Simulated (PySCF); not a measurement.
These compounds are isomers of formula C₆H₁₁NOSi.

A. SMILES O=C=N[SiH]1CCCCC1
B. `C[SiH2]C/C=C/OCC#N`
C. SMILES CC(C)O[SiH2]/C=C/C#N

Spectrum 1. 1H NMR (500 MHz, computed): δ 7.00 (m, 1H), 6.25 (d, 1H), 5.22 (d, 2H), 4.15 (sept, 1H), 1.31 (d, 6H). 13C{1H} NMR (computed): δ 159.5 (CH), 124.3 (CH), 122.8 (C), 70.0 (CH), 26.8 (CH3).

Spectrum 2. 1H NMR (500 MHz, computed): δ 6.57 (d, 1H), 4.39 (m, 1H), 4.21 (s, 2H), 4.12 (m, 2H), 1.54 (m, 2H), 0.10 (t, 3H). 13C{1H} NMR (computed): δ 152.3 (CH), 119.6 (C), 103.2 (CH), 53.5 (CH2), 15.5 (CH2), -9.7 (CH3).

Spectrum 3. 1H NMR (500 MHz, computed): δ 5.04 (m, 1H), 2.11 (m, 2H), 1.80 (m, 1H), 1.26 (m, 2H), 1.14 (m, 2H), 1.03 (m, 1H), 0.86 (m, 2H). 13C{1H} NMR (computed): δ 129.6 (C), 33.0 (CH2), 27.8 (CH2), 17.8 (CH2).

- GFN2-xTB geometry
- shieldings: GIAO PBE0/pcSseg-1
- program: PySCF
- one computed conformer, one averaged value for each set of equivalent atoms, non-relativistic, no solvent model

Scale: 1H and 13C vs TMS (reference shieldings calculated alike). Where no couplings were computed, multiplicities follow the n + 1 count of equivalent neighbours, and m marks all less simple cases (inequivalent or close neighbours, rings, F or P nearby). Shifts are as computed. Against solution values, carbons near 30 ppm lie about +3 ppm off and those near 130 ppm about +5 ppm. Of 1211 compounds with measured shifts, 218 miss one by over three times the rms of a fit or turn the order of signals round; such compounds aren't used in these exercises.

Match each spectrum to its structure.

Results:

1–C, 2–B, 3–A.

- Spectrum 1 (C): 5 13C signals; δC 159.5 is an alkene CH; δC 124.3 is an alkene CH.
- Spectrum 2 (B): 6 13C signals; δC 152.3 is an alkene carbon bearing oxygen; δC 119.6 is a nitrile carbon.
- Spectrum 3 (A): 4 13C signals; δC 33.0 is an sp3 CH2 in a ring; δC 27.8 is an sp3 CH2 in a ring.

Timing: 3 timed runs behind this (PBE0/pcSseg-1 NMR shielding; inputs of 20 atoms) needed 30 to 58 s of wall time each, on one thread of Arm Neoverse V2 or Intel Xeon 6975P-C (where recorded). Some hosts were shared with other jobs, which can slow a run.
